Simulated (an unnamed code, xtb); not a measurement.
# C3H6BBrO: where a starting geometry ends

The starting geometry of this gas-phase singlet was built from a drawn formula by distance geometry and a force field; its bonds are those of `BC1(Br)COC1`.

```xyz
12

C    -0.6752   -1.0519    0.6321
C    -1.3458    0.0103   -0.1566
C    -0.4359   -1.6849   -0.7279
B    -1.5707   -1.8979    1.6310
Br    0.9842   -0.4343    1.4745
O    -1.0919   -0.6506   -1.3666
H    -1.1489   -2.9331    2.1271
H    -2.6379   -1.5032    1.9129
H    -2.4598    0.0799    0.0026
H    -0.8512    1.0172   -0.1305
H     0.6725   -1.7411   -1.0196
H    -0.9196   -2.6388   -0.8853
```

Task: Predict what becomes of its bonds when it is optimised with r2SCAN-D4/def2-SVP.

Result: A new bond forms, giving a structure with Br5 bridging C1 and B4, given below by its coordinates. Contacts that close: B4–Br5 (2.95 → 2.30 Å).

The energy falls by 0.57 eV over 18 steps:

```tsv
step	E − E(last) (eV)
1	0.574
3	0.248
5	0.144
7	0.034
9	0.009
10	0.008
12	0.005
14	0.002
16	0.000
18	0.000
```

Final geometry (Å):

```yaml
atoms:
  - { symbol: C, position_ang: [-0.9012, -1.1489, 0.5014] }
  - { symbol: C, position_ang: [-1.4181, 0.0246, -0.3197] }
  - { symbol: C, position_ang: [-0.3986, -1.6835, -0.8328] }
  - { symbol: B, position_ang: [-1.3885, -1.8334, 1.8099] }
  - { symbol: Br, position_ang: [0.5905, -0.6610, 1.8421] }
  - { symbol: O, position_ang: [-0.7925, -0.4798, -1.5100] }
  - { symbol: H, position_ang: [-1.1099, -2.9915, 2.0007] }
  - { symbol: H, position_ang: [-2.1560, -1.2409, 2.5276] }
  - { symbol: H, position_ang: [-2.5250, 0.0223, -0.3882] }
  - { symbol: H, position_ang: [-1.0786, 1.0366, -0.0439] }
  - { symbol: H, position_ang: [0.6771, -1.9055, -0.9276] }
  - { symbol: H, position_ang: [-0.9794, -2.5676, -1.1660] }
```

From the same start GFN2-xTB reaches the same bonding as this run.

The end wasn't checked by frequencies. Run with the unnamed code, 81 s on 2 threads of Intel(R) Xeon(R) Platinum 8259CL CPU @ 2.50GHz (Skylake/Cascade Lake) (shared host).
